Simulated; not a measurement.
Task: The mendelevium ion Md91+, 10 electrons, occupied as [Ne]. All-electron calculation, scalar-relativistic Kohn-Sham, LB94 model potential, spin-polarised, spherical densities, finite nucleus; Fermi nuclear charge, rms radius 5.89 fm (estimated from 0.836 A^(1/3) + 0.57 fm). Program: a radial shooting solver on a logarithmic mesh with Libxc functionals. Some entries of the table are withheld. Estimate them.

orbital,occ.,eigenvalue (eV),r(max) (bohr),<r^2> (bohr^2)
1s,2,-156846.1,0.006764,0.0001977
2s,2,-38156.70,(1),0.002855
2p,6,(2),(3),(4)

Result: 
(1) 2s r(max) (bohr): 0.04126
(2) 2p eigenvalue (eV): -32485.25
(3) 2p r(max) (bohr): 0.03622
(4) 2p <r^2> (bohr^2): 0.002671

The calculation behind this took 0.09 s of wall time on one thread (processor not recorded).
